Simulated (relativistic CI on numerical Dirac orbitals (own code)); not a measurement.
**Calculated levels, Cn CX**

These numbers are calculated, not measured: Dirac-Coulomb-Breit CI, KLI orbitals optimised for each configuration, QED by a radiative potential, unscaled Slater integrals (own radial code, finite nucleus).

CI space (outside the closed core 1s2): 2s, 2p, 3s, 3p, 3d, 4s, 4p, 4d, 4f, 5s, 5p, 5d, 5f, 5g, 6s, 6p, 6d. Levels of other configurations are missing.

The lowest level is 2s 2S_1/2, with 100 % of that term; Hund's rules for 2s give 2S with J = 1/2, in agreement.

```csv
No.,Configuration,Term,J,E (eV),%,Next component (%),Lifetime (s)
1,2s,2S,1/2,0.0,100,,
2,2p,2P°,1/2,293.3,100,,1.09e-10
3,2p,2P°,3/2,11989.2,100,,1.06e-15
4,3s,2S,1/2,32021.5,100,,3.40e-16
5,3p,2P°,1/2,32082.8,100,,1.64e-16
6,3p,2P°,3/2,35580.7,100,,5.77e-16
7,3d,2D,3/2,35584.3,100,,8.36e-17
8,3d,2D,5/2,36322.8,100,,1.06e-16
9,4s,2S,1/2,42629.2,100,,5.48e-16
10,4p,2P°,1/2,42651.3,100,,2.97e-16
11,4p,2P°,3/2,44095.2,100,,8.64e-16
12,4d,2D,3/2,44097.3,100,,1.88e-16
13,4f,2F°,5/2,44412.4,100,,4.37e-16
14,4d,2D,5/2,44413.2,100,,2.43e-16
15,4f,2F°,7/2,44558.4,100,,4.74e-16
16,5s,2S,1/2,47309.0,100,,9.29e-16
17,5p,2P°,1/2,47319.4,100,,5.29e-16
18,5p,2P°,3/2,48043.4,100,,1.39e-15
19,5d,2D,3/2,48044.5,100,,3.60e-16
20,5f,2F°,5/2,48206.1,100,,8.25e-16
21,5d,2D,5/2,48206.5,100,,4.64e-16
22,5g,2G,7/2,48281.3,100,,1.50e-15
23,5f,2F°,7/2,48281.5,100,,8.99e-16
24,5g,2G,9/2,48325.1,100,,1.56e-15
25,6s,2S,1/2,49762.2,100,,1.50e-15
26,6p,2P°,1/2,49767.9,100,,8.73e-16
27,6p,2P°,3/2,50179.8,100,,2.16e-15
28,6d,2D,3/2,50180.4,100,,6.15e-16
29,6d,2D,5/2,50274.0,100,,7.93e-16
```

Energies count from the lowest computed level; ° marks odd parity; lifetimes are radiative, by E1, M1, E2, M2 decay to levels of this space only.

The mean weight of the leading LS term, summed over parents, in these 29 levels is 100 %, and that of the leading jj configuration (from the same eigenvectors) 100 %.

At this charge energies of transitions that change n are usually good to better than 1 %, and those within a shell (Δn = 0) to a few per cent.

Run time: the calculation behind this needed 1.3 s of wall time on one thread (processor not recorded).
